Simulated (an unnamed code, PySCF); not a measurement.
Energy difference R1 → P1 + P2, each structure at its B3LYP-D3(BJ)/def2-TZVP stationary point, reached from a drawn start (curvature not checked).
R1: F6W (SMILES [F][W]([F])([F])([F])([F])[F]), charge 0, multiplicity 1.
P1, F5W (SMILES [F][W]([F])([F])([F])[F]) (charge 0, multiplicity 2):
```xyz
6

W     -0.029     0.046     0.000
F     -0.029     0.052     1.897
F     -0.028     0.040    -1.898
F      1.805    -0.147     0.000
F     -0.920     1.638    -0.005
F     -0.798    -1.629     0.005
```
P2: F atom, charge 0, multiplicity 2.

```json
[
 {"level": "HF/def2-TZVPP", "reaction energy (kcal/mol)": "61.27", "cost": "-"},
 {"level": "HF/def2-QZVPP", "reaction energy (kcal/mol)": "62.02", "cost": "-"},
 {"level": "SVWN5/def2-TZVPP", "reaction energy (kcal/mol)": "158.62", "cost": "×0.8"},
 {"level": "PBE/def2-TZVPP", "reaction energy (kcal/mol)": "132.68", "cost": "×1"},
 {"level": "revPBE/def2-TZVPP", "reaction energy (kcal/mol)": "124.82", "cost": "×1"},
 {"level": "B97M-V/def2-TZVPP", "reaction energy (kcal/mol)": "128.22", "cost": "×3"},
 {"level": "BHLYP/def2-TZVPP", "reaction energy (kcal/mol)": "102.57", "cost": "×3"},
 {"level": "M06-2X/def2-TZVPP", "reaction energy (kcal/mol)": "114.98", "cost": "-"},
 {"level": "B2PLYP/def2-TZVPP", "reaction energy (kcal/mol)": "121.35", "cost": "×3"},
 {"level": "MP2/def2-QZVPP", "reaction energy (kcal/mol)": "130.32", "cost": "×6"},
 {"level": "SCS-MP2/def2-SVP", "reaction energy (kcal/mol)": "116.30", "cost": "-"},
 {"level": "SCS-MP2/def2-QZVPP", "reaction energy (kcal/mol)": "123.61", "cost": "-"},
 {"level": "CCSD/def2-TZVPP", "reaction energy (kcal/mol)": "108.64", "cost": "-"},
 {"level": "CCSD(T)/def2-TZVPP", "reaction energy (kcal/mol)": "116.80", "cost": "×200*"}
]
```

P less R. No zero-point or thermal terms; singlets are restricted closed shells; open shells are unrestricted; no spin–orbit coupling. The spin states of the d-block species are the ones drawn and need not be the lowest.

Cores are frozen in the correlated methods.

Codes used: unnamed code (Gaussian orbitals); PySCF for M06-2X. Each number belongs to the level named beside it. Elements past Kr take the def2 small-core potentials, without spin–orbit coupling.

Costs are rough ratios of core time to PBE/def2-TZVPP (about 25 s over the structures, on one shared machine); a dash marks a level with no comparable run of its own. A star marks coupled-cluster runs past 200 virtual orbitals, where the program's memory plan changes under this machine's limit, so their costs aren't comparable with smaller runs.

The unnamed code is a quantum-chemistry and plane-wave program.
